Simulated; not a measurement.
Reactions of `C[O][AlH][Cl]`.

Gas-phase electronic energies from the program, PBE0-D4/def2-TZVP geometries. CCSD(T)/CBS adds triple-zeta CCSD(T) − MP2 to the extrapolated MP2 energy (def2 sets, frozen cores). This one scheme is used for every species. Functionals use def2-TZVPP. Each species was taken in one conformer, which may not be the lowest.

```tsv
reaction	HF/CBS(def2) (kcal/mol)	r2SCAN-D4 (kcal/mol)	CCSD(T)/CBS(def2) (kcal/mol)
`C[O][AlH][Cl]` + NH₃ → `[NH2][AlH][Cl]` + CH₃OH	10.6	10.4	10.2
`C[O][AlH][Cl]` + HCl → `[Cl][AlH][Cl]` + CH₃OH	-6.3	-5.5	-5.5
`C[O][AlH][Cl]` + NH₃ → `C[O][AlH][NH2]` + HCl	20.2	19.4	19.1
`C[O][AlH][Cl]` + `FC1=C[SiH2]1` → `CC1=C(F)[SiH2]1` + `[OH][AlH][Cl]`	-14.9	-18.0	-18.2
`C[O][AlH][Cl]` + H₂O → `[OH][AlH][Cl]` + CH₃OH	-0.8	-0.5	0.1
`C[O][AlH][Cl]` + CH₃OH → `C[O][AlH][O]C` + HCl	9.4	8.9	8.7
```

Largest T1 diagnostic: 0.014, for `FC1=C[SiH2]1`.

Wall-clock times of runs on species here: PBE0-D4/def2-TZVP vibrational analysis (10 runs), 0.8 s to 2.3 min each. They ran on 2 to 4 threads of various AMD EPYC and Arm Neoverse processors (where recorded). Some shared hosts; development build.
